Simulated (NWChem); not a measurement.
```
          SMILES  formula  geometry optimised at
-  -------------  -------  ---------------------
A  [SeH][Be][SH]  BeH2SeS          PBE0/def2-SVP
B       O=C1COC1   C3H4O2    PBE-D3(BJ)/def2-SVP
C       C#CB(O)O  C2H3BO2          PBE0/def2-SVP
D     CB1C=NC=N1  C3H5BN2          PBE0/def2-SVP
```

### Question
Rank by dipole moment, lowest first, as NWChem gives it at PW6B95/6-31G*. Flexible species stand in one conformer each, which need not be the lowest.

### Answer
B (0.77 D), A (1.12 D), D (1.76 D), C (2.79 D)
